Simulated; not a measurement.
Reactions of BGeH7OSi, SMILES `O[SiH2][BH][GeH3]`.

Computed with an electronic-structure code on PBE0-D4/def2-TZVP structures; ΔE is electronic, products minus reactants. CCSD(T)/CBS is the MP2 limit (def2-TZVPP, def2-QZVPP) plus CCSD(T) − MP2 in def2-TZVPP, frozen cores. This one scheme is used for every species. Functionals use def2-TZVPP. Elements past krypton have def2 core potentials. For Ge, In, Se outer-core shells are correlated without core-valence functions, which leaves a few kJ/mol of doubt a bond. Scalar relativity is left out up to krypton. One conformer a species, not always the lowest.

```json
{"reaction": "`O[SiH2][BH][GeH3]` + `[AlH3]` → `[AlH2][BH][GeH3]` + silanol", "MP2/CBS(def2) (kJ/mol)": "1", "ωB97M-V (kJ/mol)": "3", "B2PLYP (kJ/mol)": "-1", "CCSD(T)/CBS(def2) (kJ/mol)": "0"}
{"reaction": "`O[SiH2][BH][GeH3]` + disilane → `[SiH3][SiH2][BH][GeH3]` + silanol", "MP2/CBS(def2) (kJ/mol)": "-16", "ωB97M-V (kJ/mol)": "-11", "B2PLYP (kJ/mol)": "-11", "CCSD(T)/CBS(def2) (kJ/mol)": "-13"}
{"reaction": "`O[SiH2][BH][GeH3]` + ethanol → `OC[CH2][GeH3]` + `B[SiH2]O`", "MP2/CBS(def2) (kJ/mol)": "15", "ωB97M-V (kJ/mol)": "20", "B2PLYP (kJ/mol)": "21", "CCSD(T)/CBS(def2) (kJ/mol)": "21"}
{"reaction": "`O[SiH2][BH][GeH3]` + `CC1=CO1` → `[GeH3][C]1=CO1` + `CB[SiH2]O`", "MP2/CBS(def2) (kJ/mol)": "-55", "ωB97M-V (kJ/mol)": "-31", "B2PLYP (kJ/mol)": "-34", "CCSD(T)/CBS(def2) (kJ/mol)": "-33"}
{"reaction": "`O[SiH2][BH][GeH3]` + `C=[Se]` → `[GeH3][CH]=[Se]` + `B[SiH2]O`", "MP2/CBS(def2) (kJ/mol)": "6", "ωB97M-V (kJ/mol)": "13", "B2PLYP (kJ/mol)": "9", "CCSD(T)/CBS(def2) (kJ/mol)": "14"}
{"reaction": "`O[SiH2][BH][GeH3]` + `N[SiH3]` → `[SiH3][NH][GeH3]` + `B[SiH2]O`", "MP2/CBS(def2) (kJ/mol)": "-9", "ωB97M-V (kJ/mol)": "-5", "B2PLYP (kJ/mol)": "-8", "CCSD(T)/CBS(def2) (kJ/mol)": "-4"}
{"reaction": "`O[SiH2][BH][GeH3]` + `OC(O)F` → `OC(F)[O][GeH3]` + `B[SiH2]O`", "MP2/CBS(def2) (kJ/mol)": "-32", "ωB97M-V (kJ/mol)": "-32", "B2PLYP (kJ/mol)": "-36", "CCSD(T)/CBS(def2) (kJ/mol)": "-27"}
{"reaction": "`O[SiH2][BH][GeH3]` + `[SiH3][SeH]` → `[SiH3][Se][GeH3]` + `B[SiH2]O`", "MP2/CBS(def2) (kJ/mol)": "-67", "ωB97M-V (kJ/mol)": "-60", "B2PLYP (kJ/mol)": "-61", "CCSD(T)/CBS(def2) (kJ/mol)": "-58"}
{"reaction": "`O[SiH2][BH][GeH3]` + `C[NH][InH2]` → `C[N]([GeH3])[InH2]` + `B[SiH2]O`", "MP2/CBS(def2) (kJ/mol)": "-17", "ωB97M-V (kJ/mol)": "-4", "B2PLYP (kJ/mol)": "-7", "CCSD(T)/CBS(def2) (kJ/mol)": "-8"}
```

Largest T1 diagnostic: 0.029, for `CC1=CO1`, so its coupled-cluster energy is less sure.

Wall times of runs on species here (4 to 13 atoms): PBE0-D4/def2-TZVPP single point (22 runs), 0.35 to 5.5 s each on 2 to 4 threads, plus one NVIDIA H100 GPU for one of the runs; wB97M-V/def2-TZVPP single point (22 runs), 1.4 to 20 s each on 2 to 4 threads, plus one NVIDIA H100 GPU for one of the runs; CCSD(T)/def2-QZVPP single point (4 runs), 4.9 to 49 s each on 2 to 4 threads, plus one NVIDIA H100 GPU for one of the runs; PBE0-D4/def2-TZVP vibrational analysis (19 runs), 6 s to 2.7 min each on 2 to 4 threads, plus one NVIDIA H100 GPU for one of the runs. They ran on various AMD EPYC, Arm Neoverse and Intel Xeon processors (where recorded). Some hosts and some GPUs were shared, and the program was a development build.
